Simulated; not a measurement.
Isolated molecules relaxed with PBE0-D4/def2-TZVP; ΔE leaves out vibrations. CCSD(T)/CBS is the MP2 limit (def2-TZVPP, def2-QZVPP) plus CCSD(T) − MP2 in def2-TZVPP, frozen cores. This one scheme is used for every species. DFT in def2-TZVPP. Each species was taken in one conformer, which may not be the lowest.

`Nc1cccnc1` + H–F → `Fc1cccnc1` + NH₃  (substitution at a C–N bond)

`Nc1cccnc1`:

```xyz
13

N     2.107    0.372    0.390
C     0.760    0.117    0.210
C     0.120    0.354   -1.004
C    -1.241    0.133   -1.099
C    -1.933   -0.318    0.014
N    -1.336   -0.549    1.179
C    -0.035   -0.338    1.268
H     2.674    0.344   -0.441
H     2.537   -0.100    1.168
H     0.686    0.712   -1.859
H    -1.762    0.309   -2.033
H    -3.002   -0.501   -0.030
H     0.426   -0.535    2.235
```

H–F:

Z-matrix (Å, degrees):
```
F
H 1 0.920
```

`Fc1cccnc1`:

```xyz
11

F    -1.770    1.496    1.103
C    -0.798    0.761    0.557
C    -1.113   -0.355   -0.189
C    -0.058   -1.072   -0.727
C     1.238   -0.637   -0.493
N     1.527    0.441    0.228
C     0.522    1.133    0.747
H    -2.148   -0.641   -0.335
H    -0.239   -1.959   -1.323
H     2.083   -1.181   -0.904
H     0.758    2.014    1.336
```

NH₃:

```xyz
4

N     0.065    0.081   -0.262
H    -0.596    0.712    0.175
H    -0.351   -0.842   -0.247
H     0.883    0.048    0.334
```

(1) Is it downhill or uphill in electronic energy at CCSD(T)/CBS, and by how much? (An estimate is asked.)

(2) What do these levels give: PBE-D4, revPBE-D4, revPBE, RPA@PBE/def2-TZVPP, MP2/def2-SVP, CCSD/def2-TZVPP? (Estimate.)

Largest T1 diagnostic among the species: 0.012.

Results:

(1) Computed: Uphill: ΔE = +33.3 kJ/mol.

(2) The calculation gave: PBE-D4 30.2, revPBE-D4 34.5, revPBE 22.1, RPA@PBE/def2-TZVPP 25.2, MP2/def2-SVP 39.6, CCSD/def2-TZVPP 27.6 kJ/mol.

At CCSD(T), def2-SVP lies −4.3 kJ/mol from the extrapolated value and def2-TZVPP −3.8 kJ/mol. Leaving LDA and LC-ωPBE aside and taking each functional with its dispersion term where it has one, the values, not all of them listed here, spread over 16.3 kJ/mol, from B97M-V to PBE-QIDH. LDA lies +10.4 kJ/mol from PBE without D4. From BLYP to BHLYP (50 % exact exchange), in def2-TZVPP and without D4, ΔE moves by +4.5 kJ/mol.

Wall times of runs on species here (2 to 13 atoms): revPBE-D4/def2-TZVPP single point (4 runs), 0.15 to 4.6 s each on 2 to 4 threads, plus one NVIDIA H100 GPU for one of the runs; PBE-D4/def2-TZVPP single point (4 runs), 0.2 to 7 s each on 2 to 4 threads, plus one NVIDIA H100 GPU for one of the runs; CCSD(T)/def2-QZVPP single point (2 runs), 0.75 to 10 s each on 2 threads; PBE0-D4/def2-TZVP vibrational analysis (4 runs), 1.2 s to 2.9 min each on 2 to 4 threads, plus one NVIDIA H100 GPU for one of the runs. They ran on AMD EPYC 7B13 or AMD EPYC 7R13 (where recorded). Some hosts and some GPUs were shared with other jobs. The program was a development build.
